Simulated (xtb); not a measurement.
C$_{2}$H$_{6}$N, charge -1, singlet, from a rough starting geometry (a state made from the parent by changing its charge); GFN2-xTB (xtb).

Here is a job for xtb.
```
$ xtb mol.xyz --gfn 2 --chrg -1 --opt vtight --json

# file mol.xyz
9

C      1.17140786    -0.00139041    -0.15057490
N     -0.06170703     0.35645833    -0.80331073
C     -1.15908582     0.03431918    -0.01043865
H      1.34502702    -1.01096295     0.20602604
H      1.28053362     0.64956597     0.84678760
H      2.06632961     0.33154971    -0.79482161
H     -1.22228453    -1.07958073     0.28663106
H     -2.04321030     0.17595585    -0.55122288
H     -1.21104044     0.58625533     0.93893158
```

The log (banner, timings and long lists left out):

```
   ID    Z sym.   atoms
    1    6 C      1, 3
    2    7 N      2
    3    1 H      4-9

           -------------------------------------------------
          |                Calculation Setup                |
           -------------------------------------------------

           -------------------------------------------------
          |                 G F N 2 - x T B                 |
           -------------------------------------------------

          ...................................................
          :                      SETUP                      :
          :.................................................:
          :  # basis functions                  18          :
          :  # atomic orbitals                  18          :
          :  # shells                           12          :
          :  # electrons                        20          :
          :  max. iterations                   250          :
          :  Hamiltonian                  GFN2-xTB          :
          :  restarted?                      false          :
          :  GBSA solvation                  false          :
          :  PC potential                    false          :
          :  electronic temp.          300.0000000     K    :
          :  accuracy                    1.0000000          :
          :  -> integral cutoff          0.2500000E+02      :
          :  -> integral neglect         0.1000000E-07      :
          :  -> SCF convergence          0.1000000E-05 Eh   :
          :  -> wf. convergence          0.1000000E-03 e    :
          :  Broyden damping             0.4000000          :
          :  net charge                         -1          :
          :  unpaired electrons                  0          :
          ...................................................

 iter      E             dE          RMSdq      gap      omega  full diag
   1    -10.4029074 -0.104029E+02  0.416E+00    9.72       0.0  T
   2    -10.4728411 -0.699337E-01  0.155E+00    8.25       1.0  T
   3    -10.4738049 -0.963876E-03  0.857E-01    8.43       1.0  T
   4    -10.4739119 -0.106973E-03  0.820E-02    8.30       1.0  T
   5    -10.4739295 -0.176117E-04  0.372E-02    8.32       1.0  T
   6    -10.4739299 -0.387356E-06  0.120E-02    8.31       2.8  T
   7    -10.4739300 -0.554618E-07  0.155E-03    8.31      21.4  T
   8    -10.4739300  0.120677E-09  0.874E-04    8.31      38.1  T
   9    -10.4739300 -0.428544E-08  0.631E-05    8.31     528.0  T

   *** convergence criteria satisfied after 9 iterations ***

         :::::::::::::::::::::::::::::::::::::::::::::::::::::
         ::                     SUMMARY                     ::
         :::::::::::::::::::::::::::::::::::::::::::::::::::::
         :: total energy             -10.358955657364 Eh    ::
         :: gradient norm              0.092468641714 Eh/a0 ::
         :: HOMO-LUMO gap              8.314072941522 eV    ::
         ::.................................................::
         :: SCC energy               -10.473929530459 Eh    ::
         :: -> isotropic ES            0.158910332561 Eh    ::
         :: -> anisotropic ES          0.009087801433 Eh    ::
         :: -> anisotropic XC          0.011132512912 Eh    ::
         :: -> dispersion             -0.004605582770 Eh    ::
         :: repulsion energy           0.114973873096 Eh    ::
         :: add. restraining           0.000000000000 Eh    ::
         :: total charge              -1.000000000000 e     ::
         :::::::::::::::::::::::::::::::::::::::::::::::::::::

      -----------------------------------------------------------
     |                   =====================                   |
     |                        A N C O P T                        |
     |                   =====================                   |
     |               Approximate Normal Coordinate               |
     |                Rational Function Optimizer                |
[...]
 * total energy  :   -10.3589557 Eh     change       -0.7158718E-11 Eh
 * total energy  :   -10.3671239 Eh     change       -0.8168265E-02 Eh
 * total energy  :   -10.3683918 Eh     change       -0.1267903E-02 Eh
 * total energy  :   -10.3685809 Eh     change       -0.1890383E-03 Eh
 * total energy  :   -10.3686392 Eh     change       -0.5829166E-04 Eh
 * total energy  :   -10.3686471 Eh     change       -0.7930464E-05 Eh
 * total energy  :   -10.3686484 Eh     change       -0.1287344E-05 Eh
 * total energy  :   -10.3686487 Eh     change       -0.3410339E-06 Eh
 * total energy  :   -10.3686488 Eh     change       -0.1072127E-06 Eh
 * total energy  :   -10.3686488 Eh     change       -0.2358079E-07 Eh
   *** GEOMETRY OPTIMIZATION CONVERGED AFTER 10 ITERATIONS ***
         :: total energy             -10.368648844758 Eh    ::
[...]
         2        2.0000           -0.3655732              -9.9478
         3        2.0000           -0.3137197              -8.5367
         4        2.0000           -0.2760429              -7.5115
         5        2.0000           -0.2732406              -7.4353
         6        2.0000           -0.2646497              -7.2015
         7        2.0000           -0.2444171              -6.6509
         8        2.0000           -0.2115008              -5.7552
         9        2.0000           -0.0948266              -2.5804
        10        2.0000           -0.0392085              -1.0669 (HOMO)
        11                          0.3111951               8.4680 (LUMO)
        12                          0.3148955               8.5687
        13                          0.3286461               8.9429
        14                          0.3559347               9.6855
        15                          0.3591032               9.7717
        16                          0.4009552              10.9105
        17                          0.4653650              12.6632
        18                          0.5564949              15.1430
      -------------------------------------------------------------
                  HL-Gap            0.3504036 Eh            9.5350 eV
             Fermi-level            0.1359933 Eh            3.7006 eV

     #   Z          covCN         q      C6AA      α(0)
     1   6 C        3.719     0.093    19.151     6.251
     2   7 N        1.819    -0.604    37.874     9.119
     3   6 C        3.719     0.093    19.150     6.251
     4   1 H        0.912    -0.116     6.151     3.879
     5   1 H        0.912    -0.116     6.153     3.880
     6   1 H        0.923    -0.060     4.341     3.258
     7   1 H        0.912    -0.116     6.152     3.880
     8   1 H        0.923    -0.060     4.341     3.258
     9   1 H        0.912    -0.116     6.154     3.880

 Mol. C6AA /au·bohr⁶  :        838.132150
 Mol. C8AA /au·bohr⁸  :      15568.390342
 Mol. α(0) /au        :         43.656281

Wiberg/Mayer (AO) data.
largest (>0.10) Wiberg bond orders for each atom

 ---------------------------------------------------------------------------
     #   Z sym  total        # sym  WBO       # sym  WBO       # sym  WBO
 ---------------------------------------------------------------------------
     1   6 C    3.979 --     2 N    1.121     6 H    0.978     4 H    0.928
                             5 H    0.928
     2   7 N    2.444 --     3 C    1.121     1 C    1.121
     3   6 C    3.979 --     2 N    1.121     8 H    0.978     7 H    0.928
                             9 H    0.928
     4   1 H    0.987 --     1 C    0.928
     5   1 H    0.987 --     1 C    0.928
     6   1 H    0.996 --     1 C    0.978
     7   1 H    0.987 --     3 C    0.928
     8   1 H    0.996 --     3 C    0.978
     9   1 H    0.987 --     3 C    0.928
 ---------------------------------------------------------------------------

Topologies differ in total number of bonds
Writing topology from bond orders to xtbtopo.mol

molecular dipole:
                 x           y           z       tot (Debye)
 q only:       -0.002      -0.225       0.561
   full:        0.031      -0.443       1.120       3.062
molecular quadrupole (traceless):
                xx          xy          yy          xz          yz          zz
 q only:       -1.541      -0.060       1.447       0.093       0.629       0.094
  q+dip:       -0.244      -0.005       1.585      -0.029       1.358      -1.341
   full:        0.132       0.008       1.345      -0.053       1.310      -1.477

optimized geometry written to: xtbopt.xyz

           -------------------------------------------------
          | TOTAL ENERGY              -10.368648844758 Eh   |
          | GRADIENT NORM               0.000061673933 Eh/α |
          | HOMO-LUMO GAP               9.534967557538 eV   |
           -------------------------------------------------

normal termination of xtb
```
